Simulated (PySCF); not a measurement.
Method: PBE0-D4/def2-TZVP (PySCF).

```python
import json, numpy as np
from pyscf import gto, dft
from fastk import lowrank_exchange
atoms = """
C     -1.368407     0.723688     0.369081
N     -0.301870    -0.169772    -0.012718
C     -0.420038    -0.675176    -1.357082
Si     1.108533    -0.335962     0.935140
O      2.189675     0.912771     0.908932
H     -2.343852     0.229332     0.273220
H     -1.393505     1.630580    -0.251432
H     -1.252738     1.035314     1.409560
H     -0.390850     0.127457    -2.108582
H      0.391079    -1.372747    -1.575550
H     -1.367875    -1.212922    -1.490167
H      1.767583    -1.576067     0.444443
H      0.713697    -0.387687     2.360779
H      2.668570     1.071191     0.094375
"""
def scf(charge, spin, dm0=None):
    mol = gto.M(atom=atoms, basis='def2-tzvp', ecp={}, charge=charge, spin=spin, verbose=4, max_memory=5040)
    mf = dft.KS(mol, xc='pbe0').density_fit(auxbasis="def2-universal-jkfit")
    mf.disp = 'd4'
    mf.grids.level = 3
    mf.conv_tol = 1e-8
    mf.max_cycle = 60
    mf.kernel(dm0)
    if not mf.converged:
        mf = mf.newton().run(mf.mo_coeff, mf.mo_occ).undo_soscf()
    return mf
mf = scf(0, 0)
lowrank_exchange(mf)  # same exchange matrices as the stock routine, built faster for response steps
e, occ = np.ravel(mf.mo_energy), np.ravel(mf.mo_occ)
ev = 27.211386245988
occupied, empty = np.sort(e[occ > 0]) * ev, np.sort(e[occ == 0]) * ev
print("highest occupied levels (eV):", np.round(occupied[-6:], 3))
print("lowest empty levels (eV):", np.round(empty[:6], 3))
res = dict(converged=bool(mf.converged), energy=mf.e_tot, dispersion=float(mf.get_dispersion()) if mf.do_disp() else 0.0, nlc=bool(mf.do_nlc()), nao=mf.mol.nao, cycles=mf.cycles,
           occupied=occupied[-8:].tolist(), empty=empty[:8].tolist(), dipole=mf.dip_moment().tolist(), s2=float(mf.spin_square()[0]),
           mulliken=mf.mulliken_pop(verbose=3)[1].tolist(), meta_lowdin=mf.mulliken_meta(verbose=3)[1].tolist())
mf.grids = dft.gen_grid.Grids(mf.mol).set(level=1).build()  # coarser grid for the response steps
for singlet, n in ((True, 6), (False, 3)):
    td = mf.TDA(); td.singlet = singlet; td.nstates = n; td.conv_tol = 1e-4; td.kernel(); td.analyze(verbose=3)
    res["singlets" if singlet else "triplets"] = dict(e=(td.e * ev).tolist(), converged=np.ravel(td.converged).tolist(), f=td.oscillator_strength().tolist() if singlet else None)
dm = mf.make_rdm1()
res["vertical"] = []
for charge, spin in [(1, 1)]:
    ion = scf(charge, spin, np.array([dm / 2, dm / 2]) if dm.ndim == 2 else dm.sum(0))
    res["vertical"].append(dict(charge=charge, spin=spin, energy=ion.e_tot, converged=bool(ion.converged), s2=float(ion.spin_square()[0]), homo=float(np.ravel(ion.mo_energy)[np.ravel(ion.mo_occ) > 0].max() * ev)))
json.dump(res, open("result.json", "w"))
```

Output (fastk is a local helper that only speeds up exchange builds; the second block of atomic charges is the meta-Löwdin one):

```
nuclear repulsion = 252.477458331938
number of shells = 93
number of NR pGTOs = 319
number of NR cGTOs = 215
basis = def2-tzvp
ecp = {}

******** <class 'pyscf.df.df_jk.DFRKS'> ********
method = DFRKS
initial guess = minao
damping factor = 0
level_shift factor = 0
DIIS = <class 'pyscf.scf.diis.CDIIS'>
diis_start_cycle = 1
diis_space = 8
diis_damp = 0
SCF conv_tol = 1e-08
SCF conv_tol_grad = None
SCF max_cycles = 60
direct_scf = False
XC library pyscf.dft.libxc version 7.1.2
    S. Lehtola, C. Steigemann, M. J. T. Oliveira, and M. A. L. Marques,  SoftwareX 7, 1–5 (2018)
XC functionals = pbe0
    C. Adamo and V. Barone,  J. Chem. Phys. 110, 6158 (1999)
    M. Ernzerhof and G. E. Scuseria,  J. Chem. Phys. 110, 5029 (1999)
radial grids:
    Treutler-Ahlrichs [JCP 102, 346 (1995); DOI:10.1063/1.469408] (M4) radial grids

becke partition: Becke, JCP 88, 2547 (1988); DOI:10.1063/1.454033
grids dens level: 3
symmetrized grids: False
small_rho_cutoff = 0
Initial guess from minao.
tot grids = 163672
******** <class 'pyscf.df.df.DF'> ********
auxbasis = def2-universal-jkfit
Calc dispersion correction with DFTD4.
Parameters: xc=pbe0, atm=True
init E= -501.171936052781
  HOMO = -0.27511159357632  LUMO = -0.0270895375722397  gap/eV = 6.74902
cycle= 1 E= -500.782584587217  delta_E= 0.389  |g|= 0.764  |ddm|= 2.55
  HOMO = -0.16104876374817  LUMO = 0.0417104932480378  gap/eV = 5.51736
cycle= 2 E= -500.623071848258  delta_E= 0.16  |g|=  1.2  |ddm|= 1.45
  HOMO = -0.233304738151517  LUMO = 0.0203294711569165  gap/eV = 6.90174
cycle= 3 E= -500.888643395153  delta_E= -0.266  |g|= 0.0869  |ddm|= 1.04
  HOMO = -0.247490651106716  LUMO = 0.0216232933207782  gap/eV = 7.32296
cycle= 4 E= -500.889674464593  delta_E= -0.00103  |g|= 0.0519  |ddm|= 0.0896
  HOMO = -0.239326841565195  LUMO = 0.0226731631244339  gap/eV = 7.12938
cycle= 5 E= -500.890247141257  delta_E= -0.000573  |g|= 0.0128  |ddm|= 0.0413
  HOMO = -0.240659909121966  LUMO = 0.0225696912734564  gap/eV = 7.16284
cycle= 6 E= -500.890278801492  delta_E= -3.17e-05  |g|= 0.00328  |ddm|= 0.00851
  HOMO = -0.240579539037391  LUMO = 0.0225195728762781  gap/eV = 7.15929
cycle= 7 E= -500.890280852736  delta_E= -2.05e-06  |g|= 0.000573  |ddm|= 0.00185
  HOMO = -0.240558106691459  LUMO = 0.0225146142823524  gap/eV = 7.15857
cycle= 8 E= -500.890280929175  delta_E= -7.64e-08  |g|= 0.000162  |ddm|= 0.00058
  HOMO = -0.240544236592605  LUMO = 0.0225214345898204  gap/eV = 7.15838
cycle= 9 E= -500.890280935443  delta_E= -6.27e-09  |g|= 2.93e-05  |ddm|= 0.000163
  HOMO = -0.240547622751819  LUMO = 0.0225202594013965  gap/eV = 7.15844
Extra cycle  E= -500.890280935424  delta_E= 1.9e-11  |g|= 3.28e-05  |ddm|= 4.38e-05
converged SCF energy = -500.890280935424
highest occupied levels (eV): [-10.575 -10.454 -10.255  -9.258  -8.742  -6.546]
lowest empty levels (eV): [0.613 1.274 1.916 2.104 2.38  2.796]
Calc dispersion correction with DFTD4.
Parameters: xc=pbe0, atm=True
Dipole moment(X, Y, Z, Debye): -0.53916,  0.05032, -1.91652
 ** Mulliken atomic charges  **
charge of    0C =     -0.30023
charge of    1N =     -0.17339
charge of    2C =     -0.30301
charge of    3Si =      0.36313
charge of    4O =     -0.52325
charge of    5H =      0.11900
charge of    6H =      0.11467
charge of    7H =      0.13532
charge of    8H =      0.11273
charge of    9H =      0.13027
charge of   10H =      0.12053
charge of   11H =     -0.06517
charge of   12H =     -0.04575
charge of   13H =      0.31513
 ** Mulliken atomic charges  **
charge of    0C =     -0.23655
charge of    1N =     -0.42849
charge of    2C =     -0.23594
charge of    3Si =      0.93388
charge of    4O =     -0.76818
charge of    5H =      0.10638
charge of    6H =      0.10052
charge of    7H =      0.12094
charge of    8H =      0.09713
charge of    9H =      0.11903
charge of   10H =      0.10650
charge of   11H =     -0.13979
charge of   12H =     -0.12376
charge of   13H =      0.34833
tot grids = 49320

******** <class 'pyscf.tdscf.rks.TDA'> for <class 'pyscf.df.df_jk.DFRKS'> ********
nstates = 6 singlet
deg_eia_thresh = 1.000e-03
wfnsym = None
conv_tol = 0.0001
eigh lindep = 1e-12
eigh level_shift = 0
eigh max_cycle = 100

Excitation energies (eV)
[6.02106838 6.66048393 7.19717051 7.30316558 7.65043188 7.87167943]

** Singlet excitation energies and oscillator strengths **
Excited State   1:      6.02107 eV    205.92 nm  f=0.0379
Excited State   2:      6.66048 eV    186.15 nm  f=0.0818
Excited State   3:      7.19717 eV    172.27 nm  f=0.0300
Excited State   4:      7.30317 eV    169.77 nm  f=0.0101
Excited State   5:      7.65043 eV    162.06 nm  f=0.0319
Excited State   6:      7.87168 eV    157.51 nm  f=0.0137

******** <class 'pyscf.tdscf.rks.TDA'> for <class 'pyscf.df.df_jk.DFRKS'> ********
nstates = 3 triplet
deg_eia_thresh = 1.000e-03
wfnsym = None
conv_tol = 0.0001
eigh lindep = 1e-12
eigh level_shift = 0
eigh max_cycle = 100

Excitation energies (eV)
[5.61637294 6.3039557  6.8693817 ]

** Triplet excitation energies and oscillator strengths **
Excited State   1:      5.61637 eV    220.75 nm  f=0.0000
Excited State   2:      6.30396 eV    196.68 nm  f=0.0000
Excited State   3:      6.86938 eV    180.49 nm  f=0.0000

nuclear repulsion = 252.477458331938
number of shells = 93
number of NR pGTOs = 319
number of NR cGTOs = 215
basis = def2-tzvp
ecp = {}

******** <class 'pyscf.df.df_jk.DFUKS'> ********
method = DFUKS
initial guess = minao
damping factor = 0
level_shift factor = 0
DIIS = <class 'pyscf.scf.diis.CDIIS'>
diis_start_cycle = 1
diis_space = 8
diis_damp = 0
SCF conv_tol = 1e-08
SCF conv_tol_grad = None
SCF max_cycles = 60
direct_scf = False
number electrons alpha = 25  beta = 24
XC library pyscf.dft.libxc version 7.1.2
    S. Lehtola, C. Steigemann, M. J. T. Oliveira, and M. A. L. Marques,  SoftwareX 7, 1–5 (2018)
XC functionals = pbe0
    C. Adamo and V. Barone,  J. Chem. Phys. 110, 6158 (1999)
    M. Ernzerhof and G. E. Scuseria,  J. Chem. Phys. 110, 5029 (1999)
radial grids:
    Treutler-Ahlrichs [JCP 102, 346 (1995); DOI:10.1063/1.469408] (M4) radial grids

becke partition: Becke, JCP 88, 2547 (1988); DOI:10.1063/1.454033
grids dens level: 3
symmetrized grids: False
small_rho_cutoff = 0
tot grids = 163672
******** <class 'pyscf.df.df.DF'> ********
auxbasis = def2-universal-jkfit
Calc dispersion correction with DFTD4.
Parameters: xc=pbe0, atm=True
init E= -500.889117854938
  alpha nocc = 25  HOMO = -0.240545153284181  LUMO = 0.0225208278162988
  beta  nocc = 24  HOMO = -0.32126820661326  LUMO = -0.240545153284188

WARN: HOMO -0.240545153284181 >= LUMO -0.240545153284188

cycle= 1 E= -500.506274139158  delta_E= 0.383  |g|= 0.352  |ddm|= 0.527
  alpha nocc = 25  HOMO = -0.526643240718831  LUMO = -0.193111493980584
  beta  nocc = 24  HOMO = -0.526576609556782  LUMO = -0.51380838475928
  HOMO = -0.526576609557  LUMO = -0.513808384759  gap/eV = 0.34744
cycle= 2 E= -500.382411989939  delta_E= 0.124  |g|= 0.652  |ddm|= 0.65
  alpha nocc = 25  HOMO = -0.527933020670231  LUMO = -0.163818198313517
  beta  nocc = 24  HOMO = -0.524493031509507  LUMO = -0.411703002046679
  HOMO = -0.52449303151  LUMO = -0.411703002047  gap/eV = 3.06917
cycle= 3 E= -500.570561538468  delta_E= -0.188  |g|= 0.123  |ddm|= 0.375
  alpha nocc = 25  HOMO = -0.510121402029198  LUMO = -0.154704520408237
  beta  nocc = 24  HOMO = -0.505864224214692  LUMO = -0.39526360713716
  HOMO = -0.505864224215  LUMO = -0.395263607137  gap/eV = 3.00960
cycle= 4 E= -500.575877288841  delta_E= -0.00532  |g|= 0.0382  |ddm|= 0.0836
  alpha nocc = 25  HOMO = -0.508584214068916  LUMO = -0.151515555274934
  beta  nocc = 24  HOMO = -0.506898170592492  LUMO = -0.384037352004881
  HOMO = -0.506898170592  LUMO = -0.384037352005  gap/eV = 3.34321
cycle= 5 E= -500.576606790608  delta_E= -0.00073  |g|= 0.0134  |ddm|= 0.0329
  alpha nocc = 25  HOMO = -0.509311289613201  LUMO = -0.152793071879726
  beta  nocc = 24  HOMO = -0.507922233608577  LUMO = -0.383801367128761
  HOMO = -0.507922233609  LUMO = -0.383801367129  gap/eV = 3.37750
cycle= 6 E= -500.576728639527  delta_E= -0.000122  |g|= 0.00532  |ddm|= 0.0133
  alpha nocc = 25  HOMO = -0.509710664106456  LUMO = -0.153057210803876
  beta  nocc = 24  HOMO = -0.508488491532718  LUMO = -0.383292556387154
  HOMO = -0.508488491533  LUMO = -0.383292556387  gap/eV = 3.40675
cycle= 7 E= -500.576755172145  delta_E= -2.65e-05  |g|= 0.00173  |ddm|= 0.00742
  alpha nocc = 25  HOMO = -0.50940487225391  LUMO = -0.152983721053592
  beta  nocc = 24  HOMO = -0.508232945939958  LUMO = -0.383279519788033
  HOMO = -0.50823294594  LUMO = -0.383279519788  gap/eV = 3.40016
cycle= 8 E= -500.576757953464  delta_E= -2.78e-06  |g|= 0.000767  |ddm|= 0.00226
  alpha nocc = 25  HOMO = -0.509372226688543  LUMO = -0.153000424007323
  beta  nocc = 24  HOMO = -0.508241546630709  LUMO = -0.383267519599322
  HOMO = -0.508241546631  LUMO = -0.383267519599  gap/eV = 3.40072
cycle= 9 E= -500.576758664089  delta_E= -7.11e-07  |g|= 0.000221  |ddm|= 0.00124
  alpha nocc = 25  HOMO = -0.509337136996517  LUMO = -0.152993867252779
  beta  nocc = 24  HOMO = -0.508233083818033  LUMO = -0.383263697686203
  HOMO = -0.508233083818  LUMO = -0.383263697686  gap/eV = 3.40059
cycle= 10 E= -500.576758774965  delta_E= -1.11e-07  |g|= 6.33e-05  |ddm|= 0.000592
  alpha nocc = 25  HOMO = -0.509336800746905  LUMO = -0.152996834552131
  beta  nocc = 24  HOMO = -0.508238401449142  LUMO = -0.383270572388192
  HOMO = -0.508238401449  LUMO = -0.383270572388  gap/eV = 3.40055
cycle= 11 E= -500.57675878398  delta_E= -9.01e-09  |g|= 2.88e-05  |ddm|= 0.000163
  alpha nocc = 25  HOMO = -0.509329320394685  LUMO = -0.152993916834527
  beta  nocc = 24  HOMO = -0.508232080936123  LUMO = -0.383269436466584
  HOMO = -0.508232080936  LUMO = -0.383269436467  gap/eV = 3.40041
Extra cycle  E= -500.576758784646  delta_E= -6.67e-10  |g|= 2.58e-05  |ddm|= 4.29e-05
converged SCF energy = -500.576758784646  <S^2> = 0.75535827  2S+1 = 2.0053511
```

Cost: very roughly 2.4 core-minutes.
